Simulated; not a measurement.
Reactions of CH4O2Se, SMILES `OC(O)[SeH]`.

Calculated with an electronic-structure code (gas phase, PBE0-D4/def2-TZVP geometries, no zero-point term in ΔE). CBS: MP2 limit from def2 TZ/QZ plus the TZ coupled-cluster correction, frozen cores. This one scheme is used for every species. Functionals use def2-TZVPP. For Ga, Ge, Se, Ti outer-core shells are correlated without core-valence functions, which leaves a few kJ/mol of doubt a bond. Scalar relativity is left out up to krypton. One conformer a species, not always the lowest.

```json
{"reaction": "`OC(O)[SeH]` + `C[O][GeH]([OH])[F]` → `C[O][GeH]([F])[SeH]` + `OC(O)O`", "ωB97X-V (eV)": "-0.48", "HF/CBS(def2) (eV)": "-0.52"}
{"reaction": "`OC(O)[SeH]` + `[CH3][Ti]([F])([F])[F]` → `[F][Ti]([F])([F])[SeH]` + `CC(O)O`", "ωB97X-V (eV)": "-1.47", "HF/CBS(def2) (eV)": "-1.51"}
{"reaction": "`OC(O)[SeH]` + `[OH][GeH3]` → `OC(O)[O][GeH3]` + H₂Se", "ωB97X-V (eV)": "-0.44", "HF/CBS(def2) (eV)": "-0.57"}
{"reaction": "`OC(O)[SeH]` + `Cl[CH2][GeH3]` → `Cl[CH2][GeH2][SeH]` + `OCO`", "ωB97X-V (eV)": "-1.16", "HF/CBS(def2) (eV)": "-1.31"}
{"reaction": "`OC(O)[SeH]` + `[F][GaH2]` → `[F][GaH][SeH]` + `OCO`", "ωB97X-V (eV)": "-1.65", "HF/CBS(def2) (eV)": "-1.85"}
{"reaction": "`OC(O)[SeH]` + CH₃OH → `COC(O)[SeH]` + H₂O", "ωB97X-V (eV)": "-0.16", "HF/CBS(def2) (eV)": "-0.11"}
{"reaction": "`OC(O)[SeH]` + `[CH3][GeH2][Cl]` → `[CH3][GeH]([Cl])[SeH]` + `OCO`", "ωB97X-V (eV)": "-1.22", "HF/CBS(def2) (eV)": "-1.34"}
{"reaction": "`OC(O)[SeH]` + SiH₄ → `[SiH3][SeH]` + `OCO`", "ωB97X-V (eV)": "-1.15", "HF/CBS(def2) (eV)": "-1.30"}
{"reaction": "`OC(O)[SeH]` + `[F][GeH]([F])[F]` → `[F][Ge]([F])([F])[SeH]` + `OCO`", "ωB97X-V (eV)": "-1.12", "HF/CBS(def2) (eV)": "-1.22"}
{"reaction": "`OC(O)[SeH]` + `C=C[SiH2]O` → `O[SiH2]/C=C/[SeH]` + `OCO`", "ωB97X-V (eV)": "-0.23", "HF/CBS(def2) (eV)": "-0.27"}
```

Question: Give the CCSD(T)/CBS values in the same order. (Estimate.)

Answer: The calculation gave: -0.42, -1.47, -0.35, -1.18, -1.71, -0.21, -1.25, -1.18, -1.12, -0.24 eV.

Largest T1 diagnostic: 0.023, for `[F][Ti]([F])([F])[SeH]`.

Wall-clock times of runs on species here (3 to 11 atoms): PBE0-D4/def2-TZVPP single point (26 runs), 0.2 to 7 s each on 2 to 4 threads; wB97X-V/def2-TZVPP single point (26 runs), 0.5 to 18 s each on 2 to 4 threads; CCSD(T)/def2-TZVPP single point (26 runs), 0.3 s to 8.7 min each on 2 to 4 threads, plus one NVIDIA H100 GPU for 4 of the runs; PBE0-D4/def2-TZVP vibrational analysis (20 runs), 0.8 s to 4 min each on 2 to 4 threads. They ran on various AMD EPYC, Arm Neoverse and Intel Xeon processors (where recorded). Some hosts and some GPUs were shared with other jobs. The program was a development build.
